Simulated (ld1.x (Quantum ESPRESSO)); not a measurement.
What the settings do to the TM potential of protactinium (Pa)

Base potential:

Pa, norm-conserving Troullier–Martins (Kleinman–Bylander form), made with ld1.x (Quantum ESPRESSO) 7.5 (PBE, scalar-relativistic). Core [Xe] 4f14 5d10, reference 5f2 6s2 6p6 6d1 7s2 7p0. Waves: 6p (bound): rc 2.10 bohr; 6d (bound): rc 2.45 bohr; 5f (bound): rc 2.05 bohr; 6s (bound): rc 2.15 bohr. Local part: the s channel. Core correction: none.

Occupied shells without a wave of their own: 7s. They enter only through the test configuration that unscreens the potential.

All-electron outer shells of the reference configuration (PBE, scalar-relativistic, ld1.x):

```tsv
shell	level (eV)	outermost node (bohr)	outermost maximum (bohr)
5p	-196.92	0.41	0.71
5d	-93.11	0.43	0.82
6s	-45.67	0.80	1.39
6p	-22.40	0.91	1.65
7s	-4.16	1.79	3.54
6d	-2.37	1.10	2.46
5f	-2.35	0.45	1.11
7p	-1.16	2.27	5.02
```

Cutoffs, loose and tight: the cutoffs (Ry, on a coarse ladder) from which the occupation-weighted sum of valence levels, in a spherical-Bessel basis at the reference potential, stays within 10 and 1 mRy of its value at 400 Ry. They do not see the model core or the augmentation charge, which bear on the density cutoff. Test errors are all-electron minus pseudo excitation energies from the reference, over the configurations 5f2 6s2 6p6 6d1 7s1 7p0; 5f2 6s2 6p6 6d1 7s0 7p0; 5f2 6s2 6p6 6d0 7s0 7p0; 5f2 6s2 6p6 6d1 7s0 7p2; 5f3 6s2 6p6 6d1 7s0 7p0; 5f2 6s2 6p6 6d0 7s2 7p1; 5f3 6s2 6p6 6d0 7s1 7p0. A dash means not determined; rows that change the core or the reference have their own tests.

Cutoffs are not given where the Bessel-basis levels miss the radial ones by over 6 mRy, ghosts where they miss by over 20 mRy; a channel whose overlap is not positive is not tested.

| change | outcome | bound ghosts | largest test error (meV) |
| --- | --- | --- | --- |
| base | generated, misses its reference levels by 1.33 eV | not determined | +1942 |
| wave 6d (bound): rc 2.45 bohr becomes 6d (bound): rc 1.88 bohr | generated, misses its reference levels by 1.32 eV | not determined | +1935 |
| wave 6d (bound): rc 2.45 bohr becomes 6d (bound): rc 2.16 bohr | generated, misses its reference levels by 1.32 eV | not determined | +1940 |
| wave 6d (bound): rc 2.45 bohr becomes 6d (bound): rc 2.48 bohr | generated, misses its reference levels by 1.33 eV | not determined | +1942 |
| wave 6d (bound): rc 2.45 bohr becomes 6d (bound): rc 2.72 bohr | generated, misses its reference levels by 1.33 eV | not determined | +1941 |
| wave 6d (bound): rc 2.45 bohr becomes 6d (bound): rc 3.08 bohr | generated, misses its reference levels by 1.32 eV | not determined | +1939 |
| wave 6d (bound): rc 2.45 bohr becomes 6d (bound): rc 3.34 bohr | generated, misses its reference levels by 1.32 eV | not determined | +1938 |
| wave 6d (bound): rc 2.45 bohr becomes 6d (bound): rc 3.68 bohr | generated, misses its reference levels by 1.32 eV | not determined | +1938 |

What comes out with this change to the base: wave 6d (bound): rc 2.45 bohr becomes 6d (bound): rc 1.66 bohr?

outcome: generated, misses its reference levels by 1.31 eV; bound ghosts: not determined; largest test error (meV): +1935.

Time and hardware: 9 timed runs behind this needed 2.7 to 4.1 s of wall time each (median 2.7 s), on one thread (processor not recorded).
